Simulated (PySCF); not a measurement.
Ga(H)2(OH)(MeCN) (C2H6GaNO), SMILES CC#N.[OH][GaH2] (of its parts, which are bonded in the computed structure), neutral, multiplicity 1. Atoms are numbered in the order given.

```xyz
11

Ga    -1.2151     0.2271     0.1429
H     -1.5478    -0.8176     1.2785
H     -1.8360     0.2401    -1.3172
O     -0.6433     1.8275     0.8277
H     -0.6451     2.5124     0.1357
C      3.2403    -1.4454    -0.6144
C      1.8689    -0.9876    -0.4848
N      0.7698    -0.6146    -0.3737
H      3.9302    -0.6980    -0.1745
H      3.4983    -1.5869    -1.6825
H      3.3713    -2.4088    -0.0828
```

Geometry optimised at PBE-D3(BJ)/def2-SVP. The structure was generated by enumeration; whether it is a known compound was not checked.

Two levels are set side by side: PBE/pcSseg-1 (PySCF) and PBE0/pcSseg-1 (PySCF). GIAO shifts against H2O (¹⁷O), NH3 (¹⁵N), TMS (¹H), TMS (¹³C) at the same level; non-relativistic, no solvent, atoms listed together averaged. Differences are taken from unrounded values.

```csv
quantity,PBE0,PBE,PBE minus PBE0
δ(¹⁷O) of O4 (ppm),42.0,61.8,19.8
δ(¹H) of H5 (ppm),1.15,1.45,0.30
δ(¹³C) of C6 (ppm),5.5,5.2,-0.3
δ(¹³C) of C7 (ppm),127.6,123.6,-4.0
δ(¹⁵N) of N8 (ppm),267.8,266.9,-0.9
```

Rough cost on one machine, each run with all the roots and properties that it gave: PBE0 against PBE within a factor of 2.
